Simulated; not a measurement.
Reactions of `C=C[Se][GeH3]`.

Isolated molecules relaxed with PBE0-D4/def2-TZVP; ΔE leaves out vibrations. CCSD(T)/CBS adds triple-zeta CCSD(T) − MP2 to the extrapolated MP2 energy (def2 sets, frozen cores). This one scheme is used for every species. DFT in def2-TZVPP. def2 core potentials past Kr. For Ge, Se, Sn outer-core shells are correlated without core-valence functions, which leaves a few kJ/mol of doubt a bond. Scalar relativity is left out up to krypton. Each species was taken in one conformer, which may not be the lowest.

| reaction | ωB97X-V (kJ/mol) | HF/CBS(def2) (kJ/mol) | PBE-D4 (kJ/mol) | r2SCAN-D4 (kJ/mol) |
| --- | --- | --- | --- | --- |
| `C=C[Se][GeH3]` → `[SeH][CH]1[CH2][GeH2]1` | 107 | 152 | 106 | 110 |
| `C=C[Se][GeH3]` + H₂ → `[GeH3][SeH]` + ethylene | -61 | -91 | -48 | -53 |
| `C=C[Se][GeH3]` + CH₄ → `C[Se][GeH3]` + ethylene | 15 | 6 | 23 | 22 |
| `C=C[Se][GeH3]` + `O[SiH2][SiH2]CCl` → `C=C[Se][SiH2]O` + `ClC[SiH2][GeH3]` | -39 | -30 | -40 | -43 |
| `C=C[Se][GeH3]` + silanol → `C=C[Se][SiH2]O` + GeH₄ | -18 | -4 | -22 | -22 |
| `C=C[Se][GeH3]` + `N=CBN` → `C=C[Se]C=N` + `N[BH][GeH3]` | 81 | 107 | 66 | 71 |
| `C=C[Se][GeH3]` + `[CH3][SnH]([CH3])[CH3]` → `C=C[Se][Sn]([CH3])([CH3])[CH3]` + GeH₄ | -34 | -30 | -35 | -35 |
| `C=C[Se][GeH3]` + SiH₄ → `[SiH3][Se][GeH3]` + ethylene | -101 | -110 | -96 | -101 |
| `C=C[Se][GeH3]` + fluoromethane → `C[Se][GeH3]` + `C=CF` | -18 | -15 | -18 | -19 |
| `C=C[Se][GeH3]` → `[CH3][GeH2][CH]=[Se]` | 53 | 68 | 52 | 53 |

**Question.** Give the CCSD(T)/CBS values in the same order. (Estimate.)

**Answer.** Computed: 104, -57, 16, -44, -18, 83, -42, -105, -13, 39 kJ/mol.

Largest T1 diagnostic: 0.013, for `[CH3][GeH2][CH]=[Se]`.

Wall times of runs on species here (2 to 19 atoms): PBE-D4/def2-TZVPP single point (22 runs), 0.1 to 19 s each on 2 to 4 threads, plus one NVIDIA H100 GPU for one of the runs; CCSD(T)/def2-TZVPP single point (22 runs), 0.1 s to 4.6 min each on 2 to 4 threads, plus one NVIDIA H100 GPU for one of the runs. They ran on various AMD EPYC, Arm Neoverse and Intel Xeon processors (where recorded). Some hosts and some GPUs were shared with other jobs. The program was a development build.
